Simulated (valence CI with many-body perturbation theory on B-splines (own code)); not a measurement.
**Energy levels of Bh⁹³⁺**

Method: relativistic CI+MBPT: four valence electrons over a frozen Dirac-Fock core [Ne], radial functions for each j: 11 s, 11 p, 10 d, 8 f, 5 g, 2 h, with the one-electron correlation potential Σ1, the two-electron term Σ2, the three-electron term Σ3, Breit, model QED; selected CI, second order for the rest, scaled by the run's own slope (own B-spline code, finite nucleus).

The last digits are not significant, and no measured levels were compared; by estimate large intervals hold to a few tenths of a per cent, small ones and those within an open d or f shell to about a per cent. Among the levels kept, up to 690 cm⁻¹ of a level comes from second order outside the variational space, and about a tenth of that is noise between levels of different J, which matters for small intervals.

Levels 46 to 90 of 177, with energies above the lowest level, (3s^2 3p1/2^2) J=0. "Leading %" is the weight of the configuration and term that name the level; weights of strongly mixed levels are sums over their largest components and can fall short. In the jj column 3d3/2^4 stands for four electrons in 3d with j = 3/2. Lifetimes count E1, E2, E3, M1 and M2 decay at the calculated energies, and are blank where another channel may lead or the interval is too uncertain; long ones can be off by a factor of two.

| No. | Configuration | Term | J | E (eV) | Leading % | Leading jj | Lifetime |
| --- | --- | --- | --- | --- | --- | --- | --- |
| 46 | 3s2 3d2 | 3P | 0 | 5474.1 | 33 | 3s^2 3d3/2^2 (53 %) | 3.13 fs |
| 47 | 3s2 3p 3d | 1P° | 1 | 5486.7 | 61 | 3s^2 3p3/2 3d5/2 (99 %) | 307 fs |
| 48 | 3s 3p 3d2 | 5G° | 2 | 5596.1 | 34 | 3s 3p1/2 3d3/2^2 (74 %) | 228 fs |
| 49 | 3p3 3d | 3P° | 0 | 5631.1 | 32 | 3p1/2^2 3p3/2 3d3/2 (64 %) | 146 fs |
| 50 | 3s 3p 3d2 | 3G° | 3 | 5633.1 | 14 | 3s 3p1/2 3d3/2^2 (73 %) | 1.03 ps |
| 51 | 3s 3p 3d2 | 5G° | 2 | 5636.7 | 18 | 3p1/2^2 3p3/2 3d3/2 (55 %) | 27.8 fs |
| 52 | 3p3 3d | 3D° | 1 | 5645.1 | 28 | 3p1/2^2 3p3/2 3d3/2 (80 %) | 50.6 fs |
| 53 | 3p3 3d | 3F° | 3 | 5664.1 | 20 | 3p1/2^2 3p3/2 3d3/2 (72 %) | 10.1 fs |
| 54 | 3s 3p2 3d | 5D | 4 | 5681.3 | 45 | 3s 3p1/2 3p3/2 3d5/2 (99 %) | 1.97 ps |
| 55 | 3s 3p 3d2 | 3D° | 1 | 5705.0 | 33 | 3s 3p1/2 3d3/2^2 (98 %) | 8.88 fs |
| 56 | 3s 3p 3d2 | 3P° | 0 | 5708.9 | 34 | 3s 3p1/2 3d3/2^2 (64 %) | 6.81 fs |
| 57 | 3s 3p2 3d | 3P | 2 | 5714.8 | 34 | 3s 3p1/2 3p3/2 3d5/2 (96 %) | 85.7 fs |
| 58 | 3s 3p2 3d | 3G | 5 | 5716.9 | 65 | 3s 3p1/2 3p3/2 3d5/2 (100 %) | 16.8 ps |
| 59 | 3s 3p 3d2 | 3P° | 1 | 5719.0 | 14 | 3s 3p1/2 3d3/2^2 (82 %) | 6.49 fs |
| 60 | 3s 3p 3d2 | 3D° | 2 | 5725.3 | 15 | 3s 3p1/2 3d3/2^2 (81 %) | 5.06 fs |
| 61 | 3s 3p2 3d | 3F | 3 | 5729.3 | 36 | 3s 3p1/2 3p3/2 3d5/2 (99 %) | 262 fs |
| 62 | 3s 3p2 3d | 3D | 3 | 5745.6 | 58 | 3s 3p1/2 3p3/2 3d5/2 (95 %) | 90.0 fs |
| 63 | 3s 3p2 3d | 3P | 1 | 5751.6 | 32 | 3s 3p1/2 3p3/2 3d5/2 (99 %) | 237 fs |
| 64 | 3s 3p2 3d | 3F | 4 | 5753.5 | 41 | 3s 3p1/2 3p3/2 3d5/2 (95 %) | 132 fs |
| 65 | 3s 3p2 3d | 1D | 2 | 5759.8 | 34 | 3s 3p1/2 3p3/2 3d5/2 (97 %) | 60.4 fs |
| 66 | 3s 3p2 3d | 3D | 3 | 5767.3 | 30 | 3s 3p1/2 3p3/2 3d5/2 (81 %) | 21.0 fs |
| 67 | 3s 3p2 3d | 3F | 4 | 5770.2 | 49 | 3s 3p1/2 3p3/2 3d5/2 (82 %) | 36.4 fs |
| 68 | 3s 3p2 3d | 3P | 1 | 5774.8 | 20 | 3s 3p1/2 3p3/2 3d5/2 (81 %) | 44.4 fs |
| 69 | 3s2 3d2 | 3P | 2 | 5793.1 | 15 | 3s 3p1/2 3p3/2 3d5/2 (69 %) | 80.0 fs |
| 70 | 3s 3p2 3d | 3F | 3 | 5796.0 | 21 | 3s 3p1/2 3p3/2 3d5/2 (81 %) | 14.2 fs |
| 71 | 3s 3p2 3d | 3D | 1 | 5797.0 | 29 | 3s 3p1/2 3p3/2 3d5/2 (92 %) | 129 fs |
| 72 | 3s 3p2 3d | 3P | 0 | 5800.7 | 54 | 3s 3p1/2 3p3/2 3d5/2 (97 %) | 127 fs |
| 73 | 3s 3p2 3d | 3D | 2 | 5814.9 | 33 | 3s 3p1/2 3p3/2 3d5/2 (99 %) | 9.55 fs |
| 74 | 3s2 3d2 | 3F | 3 | 5850.7 | 57 | 3s^2 3d3/2 3d5/2 (57 %) | 5.96 fs |
| 75 | 3s2 3d2 | 1G | 4 | 5860.3 | 60 | 3s^2 3d3/2 3d5/2 (78 %) | 7.10 fs |
| 76 | 3s2 3d2 | 3P | 2 | 5864.0 | 33 | 3s^2 3d3/2 3d5/2 (65 %) | 5.92 fs |
| 77 | 3s2 3d2 | 3P | 1 | 5870.9 | 73 | 3s^2 3d3/2 3d5/2 (73 %) | 6.22 fs |
| 78 | 3p2 3d2 | 3F | 2 | 5987.8 | 41 | 3p1/2^2 3d3/2^2 (99 %) | 1.70 ps |
| 79 | 3p2 3d2 | 3P | 0 | 6031.1 | 59 | 3p1/2^2 3d3/2^2 (99 %) | 1.84 ps |
| 80 | 3s 3p 3d2 | 5G° | 3 | 6062.9 | 30 | 3s 3p1/2 3d3/2 3d5/2 (95 %) | 326 fs |
| 81 | 3s 3p 3d2 | 3D° | 2 | 6069.8 | 24 | 3s 3p1/2 3d3/2 3d5/2 (89 %) | 211 fs |
| 82 | 3p3 3d | 3F° | 4 | 6071.6 | 21 | 3s 3p1/2 3d3/2 3d5/2 (58 %) | 97.8 fs |
| 83 | 3s 3p 3d2 | 5D° | 1 | 6079.2 | 36 | 3s 3p1/2 3d3/2 3d5/2 (98 %) | 353 fs |
| 84 | 3s 3p 3d2 | 5G° | 4 | 6085.2 | 25 | 3s 3p1/2 3d3/2 3d5/2 (66 %) | 118 fs |
| 85 | 3p3 3d | 3D° | 2 | 6100.0 | 20 | 3p1/2^2 3p3/2 3d5/2 (70 %) | 47.0 fs |
| 86 | 3s 3p 3d2 | 3G° | 5 | 6111.0 | 33 | 3s 3p1/2 3d3/2 3d5/2 (100 %) | 437 fs |
| 87 | 3s 3p 3d2 | 3G° | 3 | 6111.2 | 42 | 3s 3p1/2 3d3/2 3d5/2 (99 %) | 154 fs |
| 88 | 3p3 3d | 3D° | 3 | 6115.6 | 19 | 3p1/2^2 3p3/2 3d5/2 (57 %) | 98.2 fs |
| 89 | 3s 3p 3d2 | 3H° | 4 | 6117.8 | 46 | 3s 3p1/2 3d3/2 3d5/2 (93 %) | 126 fs |
| 90 | 3s 3p 3d2 | 3D° | 2 | 6123.2 | 25 | 3s 3p1/2 3d3/2 3d5/2 (98 %) | 170 fs |

Run time: the calculation behind this took 97 s on one thread of Arm Neoverse V2. The host was shared with other jobs, which can slow a run.
